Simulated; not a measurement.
Saddle point of CH₆GeOS, singlet (CH₆GeOS ([CH3][O][GeH2][SH]) → GeH₂S ([S][GeH2]) + CH₄O ([CH3][OH]) (still joined by a long Ge–O bond); bonds formed: O2–H5; bonds broken: S4–H5; bonds weakened to dative contacts: Ge1–O2), PBE0-D4/def2-TZVP structure:

```
atom    x (Å)    y (Å)    z (Å)
 Ge1  -0.2023   0.3366   1.4694
  O2  -0.4497   0.3831  -0.4371
  C3   0.0342  -0.6663  -1.2671
  S4   1.0516   2.0259   1.1210
  H5   0.3304   1.3152  -0.2338
  H6  -1.6095   0.4722   2.0719
  H7   0.3891  -1.0607   1.7431
  H8  -0.5739  -1.5601  -1.1189
  H9   1.0805  -0.8973  -1.0415
 H10  -0.0504  -0.3484  -2.3069
```

Energies are electronic, without zero-point energy. Barriers and step energies count from the start structure reached by relaxing down the imaginary mode; all methods use the PBE0-D4 structures, on which another method's saddle can fall below an end. Basis: def2-TZVPP, with def2-QZVPP for the basis limit; cores frozen in the correlated methods. Filled d shells of the heavier atoms are correlated. The def2 sets are not built for correlating such inner shells, so the correlated values are less sure here. B3LYP uses VWN-RPA correlation. Extrapolation: Hartree–Fock as exp(−7.88 √X), correlation as X^−2.97.

```json
{"method": "SPW92", "barrier (kJ/mol)": "82.4", "step energy (kJ/mol)": "76.3"}
{"method": "PBE-D4", "barrier (kJ/mol)": "99.2", "step energy (kJ/mol)": "77.3"}
{"method": "BLYP-D4", "barrier (kJ/mol)": "111.2", "step energy (kJ/mol)": "78.8"}
{"method": "r2SCAN-D4", "barrier (kJ/mol)": "110.3", "step energy (kJ/mol)": "84.1"}
{"method": "B97M-V", "barrier (kJ/mol)": "?", "step energy (kJ/mol)": "83.4"}
{"method": "PBE0-D4", "barrier (kJ/mol)": "113.3", "step energy (kJ/mol)": "83.5"}
{"method": "B3LYP-D4", "barrier (kJ/mol)": "121.6", "step energy (kJ/mol)": "84.0"}
{"method": "r2SCAN0-D4", "barrier (kJ/mol)": "119.5", "step energy (kJ/mol)": "86.7"}
{"method": "BHLYP-D4", "barrier (kJ/mol)": "139.1", "step energy (kJ/mol)": "90.8"}
{"method": "CAM-B3LYP-D4", "barrier (kJ/mol)": "127.0", "step energy (kJ/mol)": "90.6"}
{"method": "wB97X-V", "barrier (kJ/mol)": "128.6", "step energy (kJ/mol)": "93.4"}
{"method": "wB97M-V", "barrier (kJ/mol)": "122.9", "step energy (kJ/mol)": "85.1"}
{"method": "B2PLYP", "barrier (kJ/mol)": "122.4", "step energy (kJ/mol)": "85.9"}
{"method": "PBE-QIDH", "barrier (kJ/mol)": "121.0", "step energy (kJ/mol)": "88.8"}
{"method": "RPA on PBE", "barrier (kJ/mol)": "?", "step energy (kJ/mol)": "92.3"}
{"method": "HF", "barrier (kJ/mol)": "173.3", "step energy (kJ/mol)": "97.7"}
{"method": "MP2", "barrier (kJ/mol)": "?", "step energy (kJ/mol)": "88.4"}
{"method": "CCSD", "barrier (kJ/mol)": "135.9", "step energy (kJ/mol)": "93.4"}
{"method": "CCSD(T)", "barrier (kJ/mol)": "125.7", "step energy (kJ/mol)": "89.9"}
```

Task: Fill in the withheld barriers. (Judge from chemistry; the value comes from the calculation.)

Result: Computed: B97M-V 121.4; RPA on PBE 125.7; MP2 116.3 kJ/mol. Each is the energy of the saddle less that of the start structure, by the same method.

For comparison, the barrier by CCSD(T) at an estimated basis limit (MP2 extrapolated from triple and quadruple zeta, plus CCSD(T) − MP2 in triple zeta) is 120.7 kJ/mol.

No T1 diagnostic of these runs exceeds 0.014.

Labels in which every atom is bracketed show which atoms are joined, not bond orders.

For scale, one of the runs: CCSD(T)/def2-TZVPP, 236 basis functions, launched by `dft run in.yaml --threads 8 --pin off --events-out ev --progress --plain --max-ram 19148MiB`. Hardware: 8 CPU threads of an Intel Xeon 6975P-C, shared host. Wall time 19 s; peak host memory 4.8 GiB.
